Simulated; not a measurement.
Fl, configuration [Rn] 5f14 6d10 7s2 7p2 (a chosen configuration; the ground configuration is not known). Method: Dirac Kohn-Sham, PBE, spin-unpolarised, spherical densities, finite nucleus; open shells fill j = l - 1/2 first; Fermi nuclear charge, rms radius 6.1 fm (estimated from 0.836 A^(1/3) + 0.57 fm); computed with a radial shooting solver on a logarithmic mesh with Libxc functionals.

Spin-orbit splittings of the eigenvalues, e(l+1/2) - e(l-1/2), with zeta = 2 splitting/(2l+1) and mean radii in bohr:

2p: occ. 6; splitting (eV) 12010; zeta (eV) 8009; <r> j=l-1/2 0.02992; <r> j=l+1/2 0.04369
3p: occ. 6; splitting (eV) 2913; zeta (eV) 1942; <r> j=l-1/2 0.09524; <r> j=l+1/2 0.1198
3d: occ. 10; splitting (eV) 485.8; zeta (eV) 194.3; <r> j=l-1/2 0.1020; <r> j=l+1/2 0.1085
4p: occ. 6; splitting (eV) 834.7; zeta (eV) 556.4; <r> j=l-1/2 0.2170; <r> j=l+1/2 0.2615
4d: occ. 10; splitting (eV) 132.0; zeta (eV) 52.82; <r> j=l-1/2 0.2527; <r> j=l+1/2 0.2643
4f: occ. 14; splitting (eV) 39.07; zeta (eV) 11.16; <r> j=l-1/2 0.2434; <r> j=l+1/2 0.2488
5p: occ. 6; splitting (eV) 241.8; zeta (eV) 161.2; <r> j=l-1/2 0.4437; <r> j=l+1/2 0.5302
5d: occ. 10; splitting (eV) 33.80; zeta (eV) 13.52; <r> j=l-1/2 0.5584; <r> j=l+1/2 0.5836
5f: occ. 14; splitting (eV) 7.370; zeta (eV) 2.106; <r> j=l-1/2 0.6666; <r> j=l+1/2 0.6824
6p: occ. 6; splitting (eV) 52.52; zeta (eV) 35.02; <r> j=l-1/2 0.9400; <r> j=l+1/2 1.168
6d: occ. 10; splitting (eV) 4.259; zeta (eV) 1.704; <r> j=l-1/2 1.497; <r> j=l+1/2 1.618
7p: occ. 2; splitting (eV) 3.515; zeta (eV) 2.343; <r> j=l-1/2 2.821; <r> j=l+1/2 4.419

The run behind this took 0.31 s (wall time) on one thread (processor not recorded).
